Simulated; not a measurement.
Lr5+, 98 electrons, occupied as [Rn] 5f12.

Calculated with a radial shooting solver on a logarithmic mesh with Libxc functionals: scalar-relativistic Kohn-Sham, BLYP, spin-polarised, spherical densities, point nucleus; open shells are filled with parallel spins first (spin-orbit coupling, left out, can overturn this in heavy ions).

Energy parts (hartree):
part                       energy
total                 -37545.1763
kinetic                47050.2141
electron-nucleus      -97496.4331
Hartree                13482.9109
exchange-correlation    -581.8683

Orbitals (lengths in bohr, moments of r in powers of bohr):
| orbital | occ. | eigenvalue (hartree) | <r^2> |
|---|---|---|---|
| 1s down | 1 | -5675.119 | 0.0001855 |
| 1s up | 1 | -5675.119 | 0.0001855 |
| 2s up | 1 | -1112.334 | 0.002731 |
| 2s down | 1 | -1112.333 | 0.002731 |
| 2p up | 3 | -878.1203 | 0.002641 |
| 2p down | 3 | -878.1198 | 0.002641 |
| 3s up | 1 | -292.3038 | 0.01760 |
| 3s down | 1 | -292.2906 | 0.01760 |
| 3p up | 3 | -229.0078 | 0.02000 |
| 3p down | 3 | -228.9934 | 0.02000 |
| 3d up | 5 | -184.2376 | 0.01686 |
| 3d down | 5 | -184.2261 | 0.01685 |
| 4s up | 1 | -80.91329 | 0.07942 |
| 4s down | 1 | -80.90476 | 0.07943 |
| 4p up | 3 | -60.38417 | 0.09659 |
| 4p down | 3 | -60.37721 | 0.09658 |
| 4d up | 5 | -43.32274 | 0.1042 |
| 4d down | 5 | -43.31487 | 0.1042 |
| 4f up | 7 | -26.40906 | 0.09721 |
| 4f down | 7 | -26.39644 | 0.09718 |
| 5s up | 1 | -20.78855 | 0.3186 |
| 5s down | 1 | -20.75076 | 0.3182 |
| 5p up | 3 | -14.14454 | 0.4166 |
| 5p down | 3 | -14.09720 | 0.4161 |
| 5d up | 5 | -8.19570 | 0.5528 |
| 5d down | 5 | -8.14338 | 0.5526 |
| 6s up | 1 | -4.83769 | 1.444 |
| 6s down | 1 | -4.79815 | 1.451 |
| 6p up | 3 | -3.18762 | 2.202 |
| 6p down | 3 | -3.16082 | 2.220 |
| 5f up | 7 | -2.73201 | 1.009 |
| 5f down | 5 | -2.68273 | 1.020 |

The highest occupied level is 5f down at -73.001 eV. The density falls to 0.001 e/bohr^3 at r = 2.97 bohr. Spin moment in Bohr magnetons: 2. For comparison, the ionisation energy in NIST's Atomic Spectra Database is 80 eV (theoretical). In exact Kohn-Sham theory the highest level is minus the ionisation energy, but local and semilocal functionals leave it too shallow, through self-interaction and a potential that decays too fast; potentials with the right tail come closer.

Time and hardware: the run behind this needed 0.5 s of wall time on one thread (processor not recorded).
